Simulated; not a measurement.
Q: Valence configurations of Cf+ (all share [Rn]). Calculated with a radial shooting solver on a logarithmic mesh with Libxc functionals: scalar-relativistic Kohn-Sham, PBE, spin-polarised, spherical densities, point nucleus; open shells are filled with parallel spins first (spin-orbit coupling, left out, can overturn this in heavy ions). Order these by energy: 5f6 7s2 7p3; 5f9 6d1 7s1; 5f8 7s2 7p1; 5f5.5 6d0.5 7s2 7p3; 5f10 7p1; 5f6 6d1 7s1 7p3; 5f9.5 6d0.5 7s1; 5f10 7s1; 5f9 7s2; 5f9 6d2.

A: From the lowest, in eV above it: 5f10 7s1 0.000; 5f9.5 6d0.5 7s1 1.509; 5f9 7s2 2.227; 5f9 6d1 7s1 3.540; 5f10 7p1 4.388; 5f9 6d2 6.000; 5f8 7s2 7p1 13.484; 5f6 6d1 7s1 7p3 54.346; 5f6 7s2 7p3 58.210; 5f5.5 6d0.5 7s2 7p3 69.612. NIST lists [Rn] 5f10 7s1 as the ground configuration; this level of theory agrees among the configurations tried. The energies are those of spherical high-spin densities, not of single terms.

Time and hardware: 10 timed runs behind this took 0.28 to 0.34 s of wall time each (median 0.32 s), on one thread (processor not recorded).
